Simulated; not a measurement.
`CC(C)[NH][GaH][F]`. The species carries charge 0 and has multiplicity 1. Correlated methods include outer-core shells of Ga, which these sets cover unevenly. Scalar relativity is left out up to krypton.

```tsv
atom	x (Å)	y (Å)	z (Å)
C1	1.807	0.097	0.089
C2	0.423	0.278	-0.519
C3	-0.142	-1.046	-0.991
N4	-0.478	0.912	0.422
Ga5	-2.058	0.370	1.103
F6	-2.644	1.564	2.261
H7	2.506	-0.318	-0.642
H8	1.758	-0.579	0.948
H9	2.211	1.052	0.434
H10	0.528	0.926	-1.403
H11	-0.253	-1.741	-0.151
H12	-1.120	-0.919	-1.463
H13	0.524	-1.510	-1.721
H14	-0.126	1.787	0.782
H15	-2.935	-0.873	0.852
```

**Question.** Give the diagnostics of a CCSD(T)/def2-TZVPP run (frozen core, the Gaussian-basis code of the program). (Estimate.)

**Answer.** The program gave: T1 = 0.0130, largest single amplitude 0.037, largest double 0.026, (T) share of the correlation energy 3.7 %, 9 CCSD cycles. The RHF solution is stable towards an unrestricted one. T1 lies under the customary mark of 0.02 for closed shells.
